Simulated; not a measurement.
Question: Charge is removed step by step from the 6s1/2 level of Np, starting from [Rn] 5f4 6d1 7s2. All-electron calculation, Dirac Kohn-Sham, PBEsol, spin-unpolarised, spherical densities, finite nucleus; open shells are shared between the two j in proportion to 2j + 1; Fermi nuclear charge, rms radius 5.7436 fm. Program: a radial shooting solver on a logarithmic mesh with Libxc functionals. At the starting occupation the eigenvalue is -49.632 eV. Estimate the energy to remove one whole electron from this level, the eigenvalue at the end, and how far E(n) bends from a straight line.

Answer: Delta-SCF 54.722 eV; final eigenvalue -60.134 eV; the deviation from the straight line is -1.317 eV at 0.5 electron removed, the largest on the grid computed. Slater's transition state (half an electron removed) gives 54.643 eV. Integrating minus the eigenvalue over the occupation (Janak's theorem) gives 54.722 eV. The mean slope of the eigenvalue, de/dn, is 10.5 eV per electron.

Cost: 11 timed runs behind this took 0.28 to 0.3 s of wall time each (median 0.29 s), on one thread (processor not recorded).
